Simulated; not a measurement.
Geometry (Å), basis cc-pwCVTZ:
```xyz
9

C      1.58128    -0.59400    -0.55015
C      0.84204     0.27289     0.17360
C     -0.57247     0.59248    -0.21689
O     -1.52558    -0.31873     0.40883
H      2.55341    -0.76711    -0.03602
H      1.14173     0.73889     1.13210
H     -0.66890     0.50860    -1.30628
H     -0.89138     1.59414     0.09865
H     -1.03530    -1.15283     0.40154
```

Output of a run of the program:

```
Functional definition: HF
integrals: 1.42 GiB planned
1417 factors; integrals over basis functions are off by at most 8.7e-4 eV
mean field: 0.95 GiB planned
mean field evaluation 1: about -5203.5684 eV, gradient 3.0e1 eV
mean field evaluation 2: about -5203.5715 eV, gradient 3.0e1 eV
mean field evaluation 4: about -5206.3125 eV, gradient 4.2e0 eV
mean field evaluation 8: about -5206.3889 eV, gradient 2.0e-1 eV
mean field evaluation 16: about -5206.3797 eV, gradient 1.1e0 eV
mean field -5206.38927220 eV, -191.3312767361 hartree, gradient 7.1e-6 eV, S^2 0.000000; 0 other end points of the search recorded, 0 dependent functions left out
4 core orbitals not correlated
reference -5206.38927220 eV, -191.3312767361 hartree; 12, 12 occupied and 226, 226 virtual orbitals, 1417 factors
second order -20.79983057 eV of doubles, -0.00000000 eV of singles
coupled cluster: 4.93 GiB planned
cycle   1  -20.84264598 eV  change   -4.3e-2 eV  update   9.8e-2
cycle   2  -21.37373672 eV  change   -5.3e-1 eV  update   2.9e-2
cycle   3  -21.48081082 eV  change   -1.1e-1 eV  update   1.5e-2
cycle   4  -21.46974979 eV  change    1.1e-2 eV  update   4.7e-3
cycle   5  -21.46930658 eV  change    4.4e-4 eV  update   2.8e-3
cycle   6  -21.47035206 eV  change   -1.0e-3 eV  update   1.0e-3
cycle   7  -21.46960843 eV  change    7.4e-4 eV  update   4.0e-4
cycle   8  -21.46954352 eV  change    6.5e-5 eV  update   1.4e-4
cycle   9  -21.46961388 eV  change   -7.0e-5 eV  update   5.7e-5
cycle  10  -21.46958602 eV  change    2.8e-5 eV  update   2.6e-5
perturbative correction -0.96097223 eV, -0.0353150780 hartree
Total energy: -5228.81983045 eV, -192.1555845478 hartree
```

Task: Write an input that produces this run.

Result: Several could match; the one computed here: 
Input:
```yaml
crystal:
  periodic: [false, false, false]
  atoms:
    - {symbol: C, position_ang: [1.58127501, -0.59400284, -0.55015376]}
    - {symbol: C, position_ang: [0.84204229, 0.27288941, 0.17360442]}
    - {symbol: C, position_ang: [-0.57247051, 0.59247619, -0.21688990]}
    - {symbol: O, position_ang: [-1.52558098, -0.31873362, 0.40883161]}
    - {symbol: H, position_ang: [2.55341308, -0.76711291, -0.03601969]}
    - {symbol: H, position_ang: [1.14172926, 0.73889377, 1.13210057]}
    - {symbol: H, position_ang: [-0.66889557, 0.50859802, -1.30628459]}
    - {symbol: H, position_ang: [-0.89138258, 1.59414008, 0.09864707]}
    - {symbol: H, position_ang: [-1.03529703, -1.15282642, 0.40153930]}
basis:
  gaussian:
    orbitals: cc-pwCVTZ.json
total_charge: -1
magnetization: {spin_polarized: false}
correlation: {method: ccsd_t, electrons: outside_noble_gas}
```
A basis named .json is the Basis Set Exchange file of that set.
